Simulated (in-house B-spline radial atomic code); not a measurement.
Whole-atom quantities along the 47-electron series, configuration [Kr] 4d10 4f1. Computed with a radial B-spline atomic code at the basis-set limit: non-relativistic Hartree-Fock, average of the configuration, point nuclei.

For ions that NIST doesn't list, the configuration is carried over from the isoelectronic series.

This level leaves out relativity, spin-orbit splitting included, which matters for heavy ions.

```json
{"ion": "At38+", "Z": "85", "E/Z² (Eh)": "-2.8288", "Σ<r²> (bohr²)": "3.5316", "n(0)/Z³ (bohr⁻³)": "0.7196", "Lamb diamagnetic shielding (ppm)": "9550.22", "repulsion over attraction": "0.10619"}
{"ion": "Rn39+", "Z": "86", "E/Z² (Eh)": "-2.8366", "Σ<r²> (bohr²)": "3.4159", "n(0)/Z³ (bohr⁻³)": "0.7199", "Lamb diamagnetic shielding (ppm)": "9677.92", "repulsion over attraction": "0.10514"}
{"ion": "Fr40+", "Z": "87", "E/Z² (Eh)": "-2.8443", "Σ<r²> (bohr²)": "3.306", "n(0)/Z³ (bohr⁻³)": "0.7202", "Lamb diamagnetic shielding (ppm)": "9805.62", "repulsion over attraction": "0.1041"}
{"ion": "Ra41+", "Z": "88", "E/Z² (Eh)": "-2.8518", "Σ<r²> (bohr²)": "3.2013", "n(0)/Z³ (bohr⁻³)": "0.72049", "Lamb diamagnetic shielding (ppm)": "9933.31", "repulsion over attraction": "0.10309"}
{"ion": "Ac42+", "Z": "89", "E/Z² (Eh)": "-2.8592", "Σ<r²> (bohr²)": "3.1017", "n(0)/Z³ (bohr⁻³)": "0.72078", "Lamb diamagnetic shielding (ppm)": "10061", "repulsion over attraction": "0.10209"}
{"ion": "Th43+", "Z": "90", "E/Z² (Eh)": "-2.8664", "Σ<r²> (bohr²)": "3.0067", "n(0)/Z³ (bohr⁻³)": "0.72106", "Lamb diamagnetic shielding (ppm)": "10188.7", "repulsion over attraction": "0.10111"}
{"ion": "Pa44+", "Z": "91", "E/Z² (Eh)": "-2.8735", "Σ<r²> (bohr²)": "2.9161", "n(0)/Z³ (bohr⁻³)": "0.72134", "Lamb diamagnetic shielding (ppm)": "10316.4", "repulsion over attraction": "0.10015"}
{"ion": "U45+", "Z": "92", "E/Z² (Eh)": "-2.8805", "Σ<r²> (bohr²)": "2.8297", "n(0)/Z³ (bohr⁻³)": "0.72161", "Lamb diamagnetic shielding (ppm)": "10444", "repulsion over attraction": "0.099208"}
{"ion": "Np46+", "Z": "93", "E/Z² (Eh)": "?", "Σ<r²> (bohr²)": "?", "n(0)/Z³ (bohr⁻³)": "?", "Lamb diamagnetic shielding (ppm)": "?", "repulsion over attraction": "?"}
{"ion": "Pu47+", "Z": "94", "E/Z² (Eh)": "-2.894", "Σ<r²> (bohr²)": "2.668", "n(0)/Z³ (bohr⁻³)": "0.72213", "Lamb diamagnetic shielding (ppm)": "10699.4", "repulsion over attraction": "0.097369"}
{"ion": "Am48+", "Z": "95", "E/Z² (Eh)": "?", "Σ<r²> (bohr²)": "?", "n(0)/Z³ (bohr⁻³)": "?", "Lamb diamagnetic shielding (ppm)": "?", "repulsion over attraction": "?"}
{"ion": "Cm49+", "Z": "96", "E/Z² (Eh)": "-2.9071", "Σ<r²> (bohr²)": "2.5201", "n(0)/Z³ (bohr⁻³)": "0.72264", "Lamb diamagnetic shielding (ppm)": "10954.7", "repulsion over attraction": "0.095592"}
{"ion": "Bk50+", "Z": "97", "E/Z² (Eh)": "-2.9134", "Σ<r²> (bohr²)": "2.4507", "n(0)/Z³ (bohr⁻³)": "0.72288", "Lamb diamagnetic shielding (ppm)": "11082.4", "repulsion over attraction": "0.094727"}
{"ion": "Cf51+", "Z": "98", "E/Z² (Eh)": "-2.9196", "Σ<r²> (bohr²)": "2.3842", "n(0)/Z³ (bohr⁻³)": "0.72313", "Lamb diamagnetic shielding (ppm)": "11210", "repulsion over attraction": "0.093876"}
{"ion": "Es52+", "Z": "99", "E/Z² (Eh)": "?", "Σ<r²> (bohr²)": "?", "n(0)/Z³ (bohr⁻³)": "?", "Lamb diamagnetic shielding (ppm)": "?", "repulsion over attraction": "?"}
{"ion": "Fm53+", "Z": "100", "E/Z² (Eh)": "-2.9318", "Σ<r²> (bohr²)": "2.2593", "n(0)/Z³ (bohr⁻³)": "0.7236", "Lamb diamagnetic shielding (ppm)": "11465.3", "repulsion over attraction": "0.092217"}
{"ion": "Md54+", "Z": "101", "E/Z² (Eh)": "-2.9377", "Σ<r²> (bohr²)": "2.2005", "n(0)/Z³ (bohr⁻³)": "0.72383", "Lamb diamagnetic shielding (ppm)": "11593", "repulsion over attraction": "0.091408"}
{"ion": "No55+", "Z": "102", "E/Z² (Eh)": "-2.9435", "Σ<r²> (bohr²)": "2.144", "n(0)/Z³ (bohr⁻³)": "0.72405", "Lamb diamagnetic shielding (ppm)": "11720.6", "repulsion over attraction": "0.090613"}
{"ion": "Lr56+", "Z": "103", "E/Z² (Eh)": "-2.9492", "Σ<r²> (bohr²)": "2.0897", "n(0)/Z³ (bohr⁻³)": "0.72427", "Lamb diamagnetic shielding (ppm)": "11848.3", "repulsion over attraction": "0.089831"}
{"ion": "Rf57+", "Z": "104", "E/Z² (Eh)": "-2.9548", "Σ<r²> (bohr²)": "2.0374", "n(0)/Z³ (bohr⁻³)": "0.72449", "Lamb diamagnetic shielding (ppm)": "11975.9", "repulsion over attraction": "0.089062"}
```

Problem. Fill in the row of Np46+.

Solution. E/Z² (Eh): -2.8873; Σ<r²> (bohr²): 2.747; n(0)/Z³ (bohr⁻³): 0.72187; Lamb diamagnetic shielding (ppm): 10571.7; repulsion over attraction: 0.09828.

Problem. Fill in the row of Am48+.

Solution. E/Z² (Eh): -2.9006; Σ<r²> (bohr²): 2.5924; n(0)/Z³ (bohr⁻³): 0.72239; Lamb diamagnetic shielding (ppm): 10827; repulsion over attraction: 0.096473.

Problem. Fill in the row of Es52+.

Solution. E/Z² (Eh): -2.9258; Σ<r²> (bohr²): 2.3205; n(0)/Z³ (bohr⁻³): 0.72336; Lamb diamagnetic shielding (ppm): 11337.7; repulsion over attraction: 0.093039.

Problem. With what power of Z does the column «Σ<r²> (bohr²)» change over this range?

Solution. A fit of the logarithm of its size against log Z from Z = 85 to 104 has slope -2.72. Unscreened non-relativistic hydrogenic orbitals would give -2.

Run times: 20 timed runs behind this needed 0.05 to 0.17 s of wall time each (median 0.08 s), on one thread (processor not recorded).
